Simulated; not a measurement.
The same ligand exchange along the group Mg, Zn, Cd.

Gas-phase electronic energies from the program, PBE0-D4/def2-TZVP geometries. CCSD(T)/CBS is the MP2 limit (def2-TZVPP, def2-QZVPP) plus CCSD(T) − MP2 in def2-TZVPP, frozen cores. This one scheme is used for every species. DFT in def2-TZVPP. def2 core potentials past Kr. For Cd, Mg outer-core shells are correlated without core-valence functions, which leaves a few kJ/mol of doubt a bond. Scalar relativity is left out up to krypton. One conformer a species, not always the lowest.

| reaction | CCSD(T)/CBS(def2) (eV) |
| --- | --- |
| `C[O][Mg][F]` + HCl → `C[O][Mg][Cl]` + H–F | -0.26 |
| `C[O][Zn][F]` + HCl → `C[O][Zn][Cl]` + H–F | -0.70 |
| `C[O][Cd][F]` + HCl → `C[O][Cd][Cl]` + H–F | ? |

Q: Fill in the missing values. (Best estimate.)

A: The calculation gave: `C[O][Cd][F]` + HCl → `C[O][Cd][Cl]` + H–F: -0.93 eV.

Largest T1 diagnostic: 0.018, for `C[O][Cd][F]`.

Wall times of runs on species here: PBE0-D4/def2-TZVP vibrational analysis (7 runs), 1.2 s to 2.3 min each. They ran on 2 to 4 threads of AMD EPYC 7R43 or Intel Xeon 6975P-C (where recorded). Some shared hosts; development build.
